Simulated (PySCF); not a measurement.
Species: [WH(CO)5]-, C5HO5W (charge -1 and singlet state).
Bonds: W1–C3, W1–C5, W1–C7, W1–C9, W1–C11, C3–O4, C5–O6, C7–O8, C9–O10, C11–O12. Hydrogens: H2 on W1.

Computed by this run: PBE0-D3(BJ)/def2-SVP geometry optimisation, gas phase, def2 core potentials past Kr in PySCF 2.14.0; density fitting, grid level 1; the optimiser is geomeTRIC in internal coordinates, started from a GFN2-xTB structure with every atom displaced at random (about 0.03 Å).

The end geometry, which sets the zero of energy:
```
atom  x, y, z in Å
W1      0.0104   -0.0054    0.1196
H2     -0.0069   -0.0168    1.9538
C3      0.0164   -0.0040   -1.8997
O4      0.0164   -0.0090   -3.0622
C5      2.0530    0.0038    0.2808
O6      3.2010    0.0083    0.4084
C7     -2.0340   -0.0151    0.2599
O8     -3.1828   -0.0198    0.3772
C9      0.0019    2.0320    0.3266
O10    -0.0034    3.1742    0.4985
C11     0.0198   -2.0437    0.3126
O12     0.0238   -3.1873    0.4752
```

Problem. These geometries come from the run, each turned onto the end geometry. Order them by energy, lowest first.
A.
```
atom  x, y, z in Å
W1      0.0219   -0.0308    0.2783
H2     -0.0041    0.0255    2.0998
C3     -0.0365   -0.0155   -1.7688
O4      0.0386   -0.0111   -2.9261
C5      2.0868   -0.0130    0.2824
O6      3.2479    0.0214    0.2662
C7     -2.0712   -0.0069    0.2752
O8     -3.2211    0.0095    0.2105
C9     -0.0013    2.0627    0.3637
O10    -0.0123    3.2108    0.3441
C11     0.0205   -2.0881    0.3206
O12     0.0463   -3.2472    0.3052
```
B.
```
atom  x, y, z in Å
W1      0.0054   -0.0098    0.1789
H2      0.0169   -0.0156    2.0158
C3      0.0167   -0.0184   -1.8369
O4     -0.0039   -0.0188   -3.0010
C5      2.0504    0.0181    0.2928
O6      3.2010    0.0296    0.3464
C7     -2.0393   -0.0174    0.2568
O8     -3.1948   -0.0206    0.2899
C9      0.0097    2.0385    0.3358
O10     0.0182    3.1899    0.4491
C11     0.0132   -2.0549    0.3164
O12     0.0220   -3.2033    0.4072
```
C.
```
atom  x, y, z in Å
W1      0.0593   -0.0760    0.3147
H2     -0.0209   -0.0120    1.9704
C3     -0.0647   -0.0138   -1.7021
O4      0.0919   -0.0089   -2.8440
C5      1.9783   -0.0058    0.2712
O6      3.1313    0.0418    0.2557
C7     -1.9616   -0.0149    0.2956
O8     -3.1000    0.0015    0.2306
C9     -0.0090    2.0056    0.3608
O10    -0.0039    3.1386    0.2989
C11    -0.0182   -1.9970    0.3250
O12     0.0331   -3.1418    0.2743
```
D.
```
atom  x, y, z in Å
W1      0.0107   -0.0046    0.1481
H2      0.0024   -0.0223    1.9801
C3      0.0231   -0.0125   -1.8708
O4      0.0039   -0.0190   -3.0342
C5      2.0571    0.0053    0.2883
O6      3.2068    0.0035    0.3762
C7     -2.0363   -0.0066    0.2587
O8     -3.1895   -0.0076    0.3371
C9     -0.0082    2.0349    0.3295
O10    -0.0088    3.1810    0.4798
C11     0.0220   -2.0445    0.3156
O12     0.0323   -3.1902    0.4426
```
E.
```
atom  x, y, z in Å
W1      0.0017   -0.0142    0.2474
H2      0.0110    0.0032    2.0959
C3     -0.0107   -0.0059   -1.7620
O4      0.0159    0.0057   -2.9235
C5      2.0553    0.0084    0.2834
O6      3.2123    0.0408    0.2777
C7     -2.0525   -0.0201    0.2628
O8     -3.2056   -0.0149    0.2151
C9      0.0207    2.0245    0.3396
O10     0.0214    3.1774    0.3552
C11     0.0168   -2.0652    0.3209
O12     0.0292   -3.2227    0.3386
```

Solution. D (0.004 eV), B (0.011 eV), E (0.038 eV), A (0.128 eV), C (0.912 eV).

In the order of the answer:

| step | E above end (eV) | largest force (eV/Å) | rms force component (eV/Å) | rms distance from end (Å) | rms bond change (Å) | bond most changed (Å) |
| --- | --- | --- | --- | --- | --- | --- |
| 5 | 0.004 | 0.23 | 0.085 | 0.026 | 0.001 | W1–H2 -0.002 |
| 4 | 0.011 | 0.32 | 0.130 | 0.056 | 0.003 | W1–C9 +0.006 |
| 2 | 0.038 | 0.34 | 0.129 | 0.117 | 0.006 | W1–H2 +0.014 |
| 1 | 0.128 | 1.42 | 0.427 | 0.131 | 0.023 | W1–C9 +0.047 |
| 0 | 0.912 | 6.09 | 1.406 | 0.159 | 0.077 | W1–H2 -0.175 |

The cost below is that of the whole optimisation. Hardware: Arm Neoverse V2, one thread, on a shared host. Cost: 2.8 min, 0.73 GiB resident at most.
